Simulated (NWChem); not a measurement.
```json
[
 {"": "A", "SMILES": "[Si@H]([SiH3])(Cl)O", "formula": "Si2H5OCl", "geometry optimised at": "PBE-D3(BJ)/def2-SVP"},
 {"": "B", "SMILES": "[SH][Pb][Cl]", "formula": "PbHSCl, singlet", "geometry optimised at": "PBE-D3(BJ)/def2-SVP"},
 {"": "C", "SMILES": "[SH][GaH2]", "formula": "GaH3S", "geometry optimised at": "PBE0/def2-SVP"},
 {"": "D", "SMILES": "CO[Si][SiH3]", "formula": "CH6OSi2, singlet", "geometry optimised at": "PBE0/def2-SVP"}
]
```

**Question.** Rank by dipole moment, lowest first, as NWChem gives it at LDA (Slater exchange, VWN5)/def2-SVP; def2 core potentials past Kr. Flexible species stand in one conformer each, which need not be the lowest.

**Answer.** C (1.07 D), A (1.49 D), D (2.06 D), B (4.18 D)
